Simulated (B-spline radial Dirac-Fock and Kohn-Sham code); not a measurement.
Energy-loss ionisation edge M2 (3p1/2) of Sn

System: the free tin atom in the configuration [Kr] 4d10 5s2 5p2. Method: the first Born approximation with generalised oscillator strengths from a Dirac-Hartree-Slater potential (longitudinal and transverse terms; continuum final states only, so no white lines or fine structure). Computed with an atomic code on a B-spline grid. The edge is taken at 756.5 eV (tabulated value).

Input of the calculation (task.json; shells as n, l, electrons):

```json
{"items": [{
  "Z": 50,
  "q": 0,
  "cfg": [[1, 0, 2], [2, 0, 2], [2, 1, 6], [3, 0, 2], [3, 1, 6], [3, 2, 10], [4, 0, 2], [4, 1, 6], [4, 2, 10], [5, 0, 2], [5, 1, 2]],
  "A": 120,
  "rrms": 4.6519,
  "do": "eels",
  "beams": [[60, 5], [60, 10], [60, 100], [80, 5], [80, 10], [80, 100], [100, 5], [100, 10], [100, 20], [120, 10], [120, 50], [200, 5], [200, 20], [300, 20]],
  "edges": {"M2": 756.5}
}]}
```

Run with: `python xray2_run.py task.json out`

Generalised oscillator strength df/dE of the whole subshell in 10⁻³ per eV, against momentum transfer:

```tsv
q (1/a₀)	10 eV above	15 eV above	40 eV above	65 eV above
0.0400	1.14	1.17	1.17	1.17
0.0527	1.14	1.17	1.17	1.17
0.0695	1.14	1.17	1.17	1.17
0.0916	1.14	1.17	1.17	1.18
0.121	1.14	1.17	1.18	1.18
0.159	1.13	1.17	1.18	1.18
0.210	1.13	1.16	1.18	1.18
0.277	1.13	1.16	1.19	1.18
0.365	1.13	1.16	1.19	1.19
0.481	1.12	1.16	1.21	1.20
0.634	1.11	1.15	1.23	1.22
0.836	1.09	1.14	1.28	1.25
1.10	1.06	1.12	1.34	1.31
1.45	1.01	1.09	1.45	1.39
1.91	0.928	1.03	1.59	1.51
2.52	0.815	0.950	1.76	1.64
3.33	0.675	0.833	1.86	1.74
4.39	0.533	0.689	1.77	1.67
5.78	0.409	0.527	1.39	1.34
7.62	0.281	0.346	0.825	0.819
10.0	0.142	0.167	0.345	0.350
13.2	0.0479	0.0539	0.0972	0.100
17.5	0.0109	0.0119	0.0181	0.0189
23.0	0.00179	0.00189	0.00233	0.00248
30.3	0.000335	0.000344	0.000371	0.000386
40.0	0.000105	0.000108	0.000115	0.000120
```

As q goes to zero the values tend to the optical oscillator strength. At 65 eV above the edge the largest value on this grid is at q = 3.33 per a₀; a free electron at rest would take up the loss of 822 eV at q = 7.77 per a₀, where the Bethe ridge forms once the loss is well above the edge energy.
